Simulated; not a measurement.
# Ligand exchange: C4H9Cl + C3H9AlS → C4H10S + C3H8AlCl

Gas-phase species: C4H9Cl (1-chloro-2-methylpropane) `CC(C)CCl`, singlet; C3H9AlS `C[CH](C)[AlH][SH]`, singlet; C4H10S `CC(C)CS`, singlet; C3H8AlCl `C[CH](C)[AlH][Cl]`, singlet. The partners trade Cl for SH: C–Cl and Al–SH bonds give way to C–SH and Al–Cl.

Shapes, held fixed at every level: PBE0-D4/def2-TZVP. Flexible molecules stand in one conformer, not always the lowest. Programs: an electronic-structure code. Electronic energies: no zero-point or thermal term.

```tsv
level	kind	ΔE (kJ/mol)	less CCSD(T)/CBS estimate
PBE-D4/def2-TZVPP	GGA	-45.7	+7.3
r2SCAN-D4/def2-TZVPP	meta-GGA	-50.2	+2.8
wB97M-V/def2-TZVPP	range-separated hybrid	-53.2	-0.2
wB97X-V/def2-TZVPP	range-separated hybrid	-53.0	0.0
B2PLYP/def2-TZVPP	double hybrid	-52.8	+0.2
MP2/def2-TZVPP	perturbation theory	-54.3	-1.3
CCSD/def2-TZVPP	coupled cluster or CI	-53.7	-0.7
CCSD(T)/CBS estimate	coupled cluster or CI	-53.0	0.0
```

The highest level, CCSD(T)/CBS estimate, gives ΔE = -53.0 kJ/mol; the levels span -54.3 to -45.7. The column of differences is taken from that level and isn't an error. No measured value is set beside it here. The CBS estimate extrapolates MP2 from def2-TZVPP and def2-QZVPP and adds CCSD(T) − MP2 in the triple-zeta set, cores frozen.

Run times: 30 timed runs behind this (inputs of 13 to 15 atoms) took 2.8 s to 16 min of wall time each (median 11 s), on 4 threads of Arm Neoverse V1 or Intel Xeon at 2.7 GHz (where recorded). Some hosts were shared, so the times are rough. The program was a development build.
